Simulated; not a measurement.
All-electron atom: Ra LXI in [Ar] 3d10. Method: scalar-relativistic Kohn-Sham, SCAN, spin-polarised, spherical densities, finite nucleus; meta-GGA in the generalised Kohn-Sham scheme; Fermi nuclear charge, rms radius 5.7211 fm; computed with a radial shooting solver on a logarithmic mesh with Libxc functionals.

Normalised radial functions P(r) = r R(r), r in bohr:

r,2p,3p
0.0009127,0.0290,0.0156
0.001298,0.0512,0.0276
0.001845,0.0902,0.0487
0.002624,0.1585,0.0854
0.003731,0.2763,0.1486
0.005348,0.4816,0.2582
0.007604,0.8109,0.4324
0.01081,1.3194,0.6962
0.01537,2.0379,1.0536
0.02186,2.9164,1.4457
0.03108,3.7362,1.6836
0.0442,4.0874,1.4259
0.06335,3.5537,0.3167
0.09007,2.2550,-1.4000
0.1281,0.9216,-2.6856
0.1821,0.2044,-2.4627
0.259,0.0191,-1.1750
0.3682,0.0005,-0.2499
0.5236,0.0000,-0.0177
0.7504,0.0000,-0.0002

2p: eigenvalue -19792.2 eV, 0 radial nodes, <r> = 0.0562 bohr, 90 % of the charge inside 0.0918 bohr. 3p: eigenvalue -7325.3 eV, 1 radial node at r = 0.0680 bohr, <r> = 0.157 bohr, 90 % of the charge inside 0.233 bohr.

Empty levels of this run are not shown, since the potential may be unsettled where no density lies.

The calculation behind this needed 0.13 s on one thread (processor not recorded).
